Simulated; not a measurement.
The same ligand exchange along the group Mg, Zn, Cd.

Isolated molecules relaxed with PBE0-D4/def2-TZVP; ΔE leaves out vibrations. CCSD(T)/CBS adds triple-zeta CCSD(T) − MP2 to the extrapolated MP2 energy (def2 sets, frozen cores). This one scheme is used for every species. Functionals use def2-TZVPP. def2 core potentials past Kr. For Br, Cd, Mg outer-core shells are correlated without core-valence functions, which leaves a few kJ/mol of doubt a bond. Scalar relativity is left out up to krypton. Each species was taken in one conformer, which may not be the lowest.

```csv
reaction,B2PLYP (kJ/mol),LDA (SPW92) (kJ/mol),CCSD(T)/def2-SVP (kJ/mol),CCSD(T)/CBS(def2) (kJ/mol)
`[NH2][Mg][SH]` + HBr → `[NH2][Mg][Br]` + H₂S,-78,-68,-78,-77
`[NH2][Zn][SH]` + HBr → `[NH2][Zn][Br]` + H₂S,-53,-41,-64,-55
`[NH2][Cd][SH]` + HBr → `[NH2][Cd][Br]` + H₂S,-55,-42,-58,-55
```

Largest T1 diagnostic: 0.015, for `[NH2][Zn][SH]`.

Wall-clock times of runs on species here: PBE0-D4/def2-TZVP vibrational analysis (8 runs), 2.9 to 88 s each. They ran on 2 to 4 threads of AMD EPYC 7R13 or Arm Neoverse V2 (where recorded). Some shared hosts; development build.
